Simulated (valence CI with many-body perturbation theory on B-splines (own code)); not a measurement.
**At⁷²⁺: electric-dipole lines**

Computed by configuration interaction combined with many-body perturbation theory (CI+MBPT): three valence electrons over a frozen Dirac-Fock core [Ne], radial functions for each j: 11 s, 11 p, 9 d, 7 f, 5 g, 2 h, 1 i, with the one-electron correlation potential Σ1 (screened to all orders), the two-electron term Σ2, the three-electron term Σ3, Breit, model QED; selected single and double excitations, second order for the rest (own B-spline code, finite nucleus).

No measured spectrum was set against this ion. As an estimate, large intervals hold to a few tenths of a per cent, small ones and those within an open d or f shell to about a per cent.

Lines 1 to 50 of 257 in falling wavelength, among levels below 175.63 Ry, chosen from the strongest by gf and those to the six lowest levels. Wavelengths and rates use the calculated energies. Electric multipoles are in the length gauge, E1 and E2 with the static RPA response of the core. Weak lines are less certain than strong ones. Lines between different terms over intervals too small for the method are left out, as are lines whose strength nearly cancels. The highest levels of a list are the least certain.

Levels are named by their leading jj configuration (3d3/2^4 stands for four electrons in 3d with j = 3/2), which in mixed levels can hold well under half, so a name can repeat and another be missing. Letters in brackets count levels of one name in rising energy.

```tsv
λ vac (Å)	Upper	Lower	A (s⁻¹)	S (a.u.) with core polarisation	S without
75.00	(3s 3p1/2 3d3/2) J=5/2	(3s^2 3d3/2) J=3/2	1.17e+10	1.46e-02	1.48e-02
71.32	(3s 3p1/2 3p3/2) J=3/2 [a]	(3s^2 3p3/2) J=3/2	2.93e+09	2.10e-03	2.13e-03
68.54	(3p1/2 3p3/2 3d5/2) J=7/2 [b]	(3s 3p3/2 3d5/2) J=5/2 [b]	1.41e+10	1.79e-02	1.81e-02
67.58	(3p1/2 3p3/2 3d5/2) J=9/2	(3s 3p3/2 3d5/2) J=7/2 [b]	1.40e+10	2.13e-02	2.16e-02
63.22	(3s 3p1/2 3p3/2) J=5/2	(3s^2 3p3/2) J=3/2	2.18e+10	1.63e-02	1.65e-02
63.08	(3s 3p1/2 3d5/2) J=7/2	(3s^2 3d5/2) J=5/2	3.44e+10	3.40e-02	3.45e-02
61.44	(3s 3p1/2 3d3/2) J=3/2 [a]	(3s 3p1/2 3p3/2) J=3/2 [b]	3.87e+08	1.77e-04	1.81e-04
59.69	(3p1/2 3p3/2 3d5/2) J=9/2	(3s 3p3/2 3d5/2) J=7/2 [a]	1.66e+10	1.74e-02	1.76e-02
59.48	(3s 3p1/2 3d5/2) J=5/2 [b]	(3s^2 3d5/2) J=5/2	2.65e+10	1.65e-02	1.68e-02
58.66	(3p1/2 3d3/2^2) J=3/2	(3s 3d3/2^2) J=5/2	3.82e+10	1.52e-02	1.54e-02
58.63	(3s 3p1/2^2) J=1/2	(3s^2 3p1/2) J=1/2	5.81e+10	1.16e-02	1.17e-02
58.57	(3p1/2 3p3/2 3d3/2) J=7/2	(3s 3p3/2 3d3/2) J=7/2	2.62e+10	2.08e-02	2.11e-02
58.55	(3p1/2 3p3/2 3d3/2) J=7/2	(3s 3p3/2 3d3/2) J=5/2 [a]	1.62e+10	1.29e-02	1.30e-02
58.32	(3p1/2 3p3/2 3d5/2) J=5/2 [a]	(3s 3p3/2 3d5/2) J=3/2 [a]	3.80e+10	2.23e-02	2.26e-02
58.21	(3s 3p1/2 3d5/2) J=3/2	(3s^2 3d5/2) J=5/2	3.76e+10	1.46e-02	1.48e-02
56.93	(3p1/2 3p3/2 3d5/2) J=3/2 [b]	(3s 3p3/2 3d5/2) J=1/2	4.17e+10	1.52e-02	1.54e-02
56.77	(3p1/2^2 3d5/2) J=5/2	(3s 3p1/2 3d5/2) J=3/2	5.10e+10	2.76e-02	2.80e-02
56.75	(3p1/2^2 3p3/2) J=3/2	(3s 3p1/2 3p3/2) J=3/2 [b]	5.00e+10	1.80e-02	1.83e-02
56.69	(3s 3p1/2 3p3/2) J=3/2 [b]	(3s^2 3p3/2) J=3/2	3.79e+10	1.36e-02	1.38e-02
55.65	(3p1/2 3p3/2 3d5/2) J=3/2 [a]	(3s 3p3/2 3d5/2) J=5/2 [a]	5.87e+10	2.00e-02	2.02e-02
55.61	(3p1/2^2 3d5/2) J=5/2	(3s 3p1/2 3d5/2) J=5/2 [b]	5.11e+10	2.60e-02	2.64e-02
55.26	(3s 3p1/2 3d3/2) J=3/2 [a]	(3s 3p1/2 3p3/2) J=5/2	2.03e+10	6.76e-03	6.86e-03
54.62	(3p1/2 3p3/2 3d5/2) J=5/2 [a]	(3s 3p3/2 3d5/2) J=5/2 [a]	3.80e+10	1.83e-02	1.86e-02
54.46	(3p1/2 3p3/2^2) J=5/2	(3s 3p3/2^2) J=5/2	3.78e+10	1.81e-02	1.83e-02
54.30	(3s 3p1/2 3d3/2) J=5/2	(3s 3p1/2 3p3/2) J=3/2 [b]	1.36e+10	6.47e-03	6.56e-03
53.74	(3p1/2 3p3/2 3d5/2) J=7/2 [b]	(3s 3p3/2 3d5/2) J=7/2 [a]	3.38e+10	2.07e-02	2.10e-02
53.31	(3s 3p1/2 3p3/2) J=1/2	(3s^2 3p3/2) J=3/2	4.61e+10	6.89e-03	6.99e-03
53.16	(3p1/2 3p3/2 3d3/2) J=5/2 [a]	(3p1/2 3p3/2^2) J=5/2	4.14e+10	1.84e-02	1.87e-02
53.03	(3p1/2^2 3d3/2) J=3/2	(3s 3p1/2 3d3/2) J=5/2	1.04e+11	3.07e-02	3.11e-02
52.94	(3p1/2 3p3/2 3d5/2) J=5/2 [b]	(3s 3p3/2 3d5/2) J=7/2 [a]	5.09e+10	2.24e-02	2.27e-02
52.80	(3p1/2^2 3d5/2) J=5/2	(3s 3p1/2 3d5/2) J=7/2	9.53e+10	4.15e-02	4.21e-02
52.61	(3p1/2 3p3/2 3d5/2) J=7/2 [a]	(3s 3p3/2 3d5/2) J=9/2	7.33e+10	4.22e-02	4.27e-02
52.55	(3p1/2 3p3/2^2) J=3/2	(3s 3p3/2^2) J=5/2	7.72e+10	2.21e-02	2.24e-02
51.80	(3p1/2 3p3/2 3d3/2) J=5/2 [b]	(3s 3p3/2 3d3/2) J=7/2	8.16e+10	3.36e-02	3.40e-02
51.43	(3p1/2^2 3p3/2) J=3/2	(3s 3p1/2 3p3/2) J=5/2	7.91e+10	2.12e-02	2.15e-02
50.92	(3p1/2 3p3/2 3d5/2) J=9/2	(3s 3p3/2 3d5/2) J=9/2	5.18e+10	3.38e-02	3.42e-02
50.89	(3p1/2^2 3d3/2) J=3/2	(3p1/2^2 3p3/2) J=3/2	7.06e+10	1.84e-02	1.86e-02
50.27	(3s 3p1/2 3d3/2) J=3/2 [a]	(3s 3p1/2 3p3/2) J=3/2 [a]	2.26e+10	5.67e-03	5.74e-03
49.42	(3s 3p1/2 3d3/2) J=5/2	(3s 3p1/2 3p3/2) J=5/2	1.42e+10	5.08e-03	5.14e-03
48.28	(3p1/2 3d3/2^2) J=3/2	(3p1/2 3p3/2 3d3/2) J=5/2 [b]	4.87e+10	1.08e-02	1.10e-02
47.51	(3s 3p1/2 3d3/2) J=1/2	(3s 3p1/2 3p3/2) J=3/2 [b]	1.76e+09	1.86e-04	1.90e-04
47.08	(3p1/2^2 3p3/2) J=3/2	(3s 3p1/2 3p3/2) J=3/2 [a]	6.74e+09	1.39e-03	1.41e-03
45.54	(3s 3p1/2 3d3/2) J=3/2 [b]	(3s 3p1/2 3p3/2) J=3/2 [b]	3.69e+09	6.87e-04	6.95e-04
45.39	(3s 3p1/2 3d3/2) J=5/2	(3s 3p1/2 3p3/2) J=3/2 [a]	1.91e+07	5.28e-06	5.26e-06
44.01	(3s^2 3d3/2) J=3/2	(3s^2 3p3/2) J=3/2	5.46e+07	9.20e-06	8.99e-06
42.05	(3s 3p1/2 3d3/2) J=3/2 [b]	(3s 3p1/2 3p3/2) J=5/2	8.73e+09	1.28e-03	1.30e-03
40.55	(3s 3p1/2 3d3/2) J=1/2	(3s 3p1/2 3p3/2) J=3/2 [a]	7.79e+09	5.13e-04	5.19e-04
39.10	(3s 3p1/2 3d3/2) J=3/2 [b]	(3s 3p1/2 3p3/2) J=3/2 [a]	1.76e+09	2.08e-04	2.10e-04
32.76	(3s 3p3/2 3d5/2) J=3/2 [a]	(3s 3p3/2^2) J=3/2	1.61e+11	1.12e-02	1.13e-02
32.29	(3s 3p1/2 3d5/2) J=5/2 [a]	(3s 3p1/2 3p3/2) J=3/2 [b]	2.43e+09	2.42e-04	2.45e-04
```

The calculation behind this needed 85 s of wall time on one thread of Arm Neoverse V2. The host was shared, so the time is rough.
